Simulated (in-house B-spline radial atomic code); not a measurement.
Configurations of At VIII (At7+), with energies counted from [Xe] 4f14 5d10. Method: Dirac-Hartree-Fock, average of configuration, Fermi nucleus of rms radius 5.53912 fm. Calculated with a radial B-spline atomic code at the basis-set limit. Energies include first-order Breit, QED and recoil terms.

Occupations are held fixed; configurations that lie above the ionisation limit could autoionise.

| configuration | E - E(ref) (eV) | highest orbital | its <r> (bohr) |
| --- | --- | --- | --- |
| [Xe] 4f14 5d9 8p1 | 101.27 | 8p3/2 | 5.356 |
| [Xe] 4f14 5d9 7f1 | 105.29 | 7f7/2 | 5.439 |
| [Xe] 4f14 5d9 6g1 | 107.17 | 6g7/2 | 5.303 |
| [Kr] 4d10 4f14 5s2 5p5 5d10 7s1 | 167.92 | 7s1/2 | 3.07 |
| [Kr] 4d10 4f14 5s2 5p5 5d10 8d1 | 196.99 | 8d5/2 | 6.201 |
| [Xe] 4f13 5d10 6d1 | 238.88 | 6d5/2 | 2.466 |
| [Xe] 4f13 5d10 8s1 | 264.71 | 8s1/2 | 4.767 |
| [Xe] 4f13 5d10 8g1 | 285.42 | 8g7/2 | 10.44 |
| [Kr] 4d9 4f14 5s2 5p6 5d10 6p1 | 529.44 | 6p3/2 | 1.998 |
| [Kr] 4d9 4f14 5s2 5p6 5d10 5g1 | 576.71 | 5g7/2 | 3.313 |
| [Kr] 4d9 4f14 5s2 5p6 5d10 9p1 | 590.36 | 9p3/2 | 7.542 |
| [Kr] 4d9 4f14 5s2 5p6 5d10 8g1 | 598.16 | 8g7/2 | 10.43 |

(1) Order these further configurations by energy, lowest first.
A. [Xe] 4f14 5d9 8s1
B. [Kr] 4d9 4f14 5s2 5p6 5d10 9s1
C. [Xe] 4f13 5d10 7g1
D. [Xe] 4f14 5d9 8f1
E. [Kr] 4d9 4f14 5s2 5p6 5d10 5f1

(2) How far above the reference does [Kr] 4d9 4f14 5s2 5p6 5d10 8s1 lie?

(3) How far above the reference does [Xe] 4f13 5d10 6g1 lie?

(4) How far above the reference does [Kr] 4d9 4f14 5s2 5p6 5d10 8p1 lie?

(5) One of these lies 510.9 eV from the reference. Which?
A. [Xe] 4f14 5d9 7g1
B. [Kr] 4d9 4f14 5s2 5p6 5d10 6s1
C. [Xe] 4f13 5d10 5g1
D. [Xe] 4f13 5d10 9s1

## Answers

(1) A (97.396 eV), D (112.62 eV), C (281.16 eV), E (546.67 eV), B (588.07 eV).

(2) 577.44 eV; its least bound orbital is 8s1/2 with <r> = 4.767 bohr.

(3) 274.64 eV; its least bound orbital is 6g7/2 with <r> = 5.297 bohr.

(4) 581.34 eV; its least bound orbital is 8p3/2 with <r> = 5.329 bohr.

(5) B.

Run times: 26 timed runs behind this took 0.94 to 2.3 s of wall time each (median 1.1 s), on one thread (processor not recorded).
